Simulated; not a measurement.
System: CH2BF3, charge 0, singlet. CH2BF3 (SMILES BC(F)(F)F).
B3LYP-D3(BJ)/def2-TZVP minimum from the program:
```
C
F 1 1.3498
F 1 1.3498 2 106.60
F 1 1.3668 2 107.13 3 -114.43
B 1 1.5964 2 114.92 3 128.56
H 5 1.1835 1 118.30 2 29.41
H 5 1.1835 6 123.32 1 -176.74
```

Atomisation energy term by term, kcal/mol (programs: the program). Radicals and triplets start from unrestricted determinants; spin-orbit coupling is neglected. Correlated methods leave the cores frozen. Rows without X2C or -DK are non-relativistic. CBS(X,Y): correlation extrapolated as X^-3, Hartree-Fock from the larger set. A bracket is a step between two methods taken in the basis named. 'core' is core correlation in cc-pwCVTZ, 'X2C' scalar relativity in cc-pVTZ-DK, both at CCSD(T). For partners of very few electrons the exact lower level stands in for a higher one.

```
term                                                basis  kcal/mol
-----------------------  --------------------------------  --------
Hartree-Fock                                      cc-pVQZ    445.83
CCSD correlation                     CBS(cc-pVTZ,cc-pVQZ)    162.19
(T)                                  CBS(cc-pVTZ,cc-pVQZ)     13.21
CCSDT(Q) - CCSD(T)                                cc-pVDZ      0.76
core correlation                                cc-pwCVTZ      2.20
scalar relativity                         X2C, cc-pVTZ-DK     -0.73
minus zero-point energy  B3LYP-D3(BJ)/def2-TZVP, harmonic    -21.46
sum: D0                                                       602.0
```
